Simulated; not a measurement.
Harmonic frequencies (cm⁻¹) at PBE0-D4/def2-TZVP from the program: 156, 240, 259, 278, 317, 404, 520, 650, 772, 921, 969, 1143, 1190, 1218, 1408, 1469, 1471, 2452, 3070, 3156, 3180.

Each molecule was computed in one conformer, which needn't be the lowest.

Problem. Which molecule is it?
A. `N[SiH]([SiH3])[SeH]`
B. `C[NH][Ga]([SH])[Cl]`
C. `CC(F)(F)[SeH]`
D. `[OH][GeH]1[BH][O]1`

Solution. C.

Wall times of runs on species here: PBE0-D4/def2-TZVP vibrational analysis (4 runs), 83 s to 6.8 min each. They ran on 2 to 4 threads of various Arm Neoverse and Intel Xeon processors (where recorded). Some shared hosts; development build.
